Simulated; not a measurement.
Reactions of C₂H₄F₂Si₂ (`F[SiH](F)C#C[SiH3]`).

Gas-phase electronic energies from the program, PBE0-D4/def2-TZVP geometries. CCSD(T)/CBS adds triple-zeta CCSD(T) − MP2 to the extrapolated MP2 energy (def2 sets, frozen cores). This one scheme is used for every species. Functionals use def2-TZVPP. For Br, Ge outer-core shells are correlated without core-valence functions, which leaves a few kJ/mol of doubt a bond. Scalar relativity is left out up to krypton. Each species was taken in one conformer, which may not be the lowest.

```json
{"reaction": "`F[SiH](F)C#C[SiH3]` + HBr → `F[SiH](F)Br` + `C#C[SiH3]`", "r2SCAN-D4 (eV)": "-0.58", "CCSD/CBS(def2) (eV)": "-0.60", "PBE0-D4 (eV)": "-0.59", "ωB97X-V (eV)": "-0.59"}
{"reaction": "`F[SiH](F)C#C[SiH3]` + `BOC` → `BOC[SiH](F)F` + `C#C[SiH3]`", "r2SCAN-D4 (eV)": "0.58", "CCSD/CBS(def2) (eV)": "0.56", "PBE0-D4 (eV)": "0.55", "ωB97X-V (eV)": "0.52"}
{"reaction": "`F[SiH](F)C#C[SiH3]` + NH₃ → `NC#C[SiH3]` + `F[SiH2]F`", "r2SCAN-D4 (eV)": "0.85", "CCSD/CBS(def2) (eV)": "0.99", "PBE0-D4 (eV)": "0.78", "ωB97X-V (eV)": "0.83"}
{"reaction": "`F[SiH](F)C#C[SiH3]` + `[SiH3][O][GeH3]` → `F[SiH](F)O[SiH3]` + `[SiH3]C#[C][GeH3]`", "r2SCAN-D4 (eV)": "-0.85", "CCSD/CBS(def2) (eV)": "-0.91", "PBE0-D4 (eV)": "-0.85", "ωB97X-V (eV)": "-0.85"}
{"reaction": "`F[SiH](F)C#C[SiH3]` + `C[O][AlH][SH]` → `C[O][AlH][S][SiH3]` + `C#C[SiH](F)F`", "r2SCAN-D4 (eV)": "-0.25", "CCSD/CBS(def2) (eV)": "-0.26", "PBE0-D4 (eV)": "-0.28", "ωB97X-V (eV)": "-0.27"}
{"reaction": "`F[SiH](F)C#C[SiH3]` + `O[SiH2]F` → `F[SiH2]O[SiH](F)F` + `C#C[SiH3]`", "r2SCAN-D4 (eV)": "-0.98", "CCSD/CBS(def2) (eV)": "-1.06", "PBE0-D4 (eV)": "-0.93", "ωB97X-V (eV)": "-1.01"}
{"reaction": "`F[SiH](F)C#C[SiH3]` + `O[SiH]` → `[SiH]O[SiH3]` + `C#C[SiH](F)F`", "r2SCAN-D4 (eV)": "-0.54", "CCSD/CBS(def2) (eV)": "-0.64", "PBE0-D4 (eV)": "-0.52", "ωB97X-V (eV)": "-0.61"}
{"reaction": "`F[SiH](F)C#C[SiH3]` + `CO[SiH2]S` → `F[SiH](F)O[SiH2]S` + `CC#C[SiH3]`", "r2SCAN-D4 (eV)": "-1.93", "CCSD/CBS(def2) (eV)": "-1.94", "PBE0-D4 (eV)": "-1.91", "ωB97X-V (eV)": "-1.89"}
{"reaction": "`F[SiH](F)C#C[SiH3]` + `C[NH][GeH3]` → `F[SiH](F)[NH][GeH3]` + `CC#C[SiH3]`", "r2SCAN-D4 (eV)": "-1.26", "CCSD/CBS(def2) (eV)": "-1.23", "PBE0-D4 (eV)": "-1.25", "ωB97X-V (eV)": "-1.24"}
{"reaction": "`F[SiH](F)C#C[SiH3]` + `C=C([SiH3])[SiH3]` → `[SiH3]C=C([SiH3])[SiH3]` + `C#C[SiH](F)F`", "r2SCAN-D4 (eV)": "0.51", "CCSD/CBS(def2) (eV)": "0.51", "PBE0-D4 (eV)": "0.47", "ωB97X-V (eV)": "0.50"}
```

Problem. Give the CCSD(T)/CBS values in the same order. (An estimate is asked.)

Solution. The program gave: -0.59, 0.56, 1.00, -0.89, -0.27, -1.02, -0.61, -1.91, -1.21, 0.49 eV.

Largest T1 diagnostic: 0.016, for `O[SiH]`.

Wall times of runs on species here (2 to 15 atoms): PBE0-D4/def2-TZVPP single point (26 runs), 0.3 to 4.9 s each on 2 to 4 threads, plus one NVIDIA H100 GPU for one of the runs; wB97X-V/def2-TZVPP single point (26 runs), 0.95 to 13 s each on 2 to 4 threads, plus one NVIDIA H100 GPU for one of the runs; PBE0-D4/def2-TZVP relaxation (26 runs), 2.1 to 78 s each on 2 to 4 threads, plus one NVIDIA H100 GPU for 2 of the runs; PBE0-D4/def2-TZVP vibrational analysis (20 runs), 3.5 s to 2.8 min each on 2 to 4 threads, plus one NVIDIA H100 GPU for one of the runs. They ran on various AMD EPYC, Arm Neoverse and Intel Xeon processors (where recorded). Some hosts and some GPUs were shared with other jobs. The program was a development build.
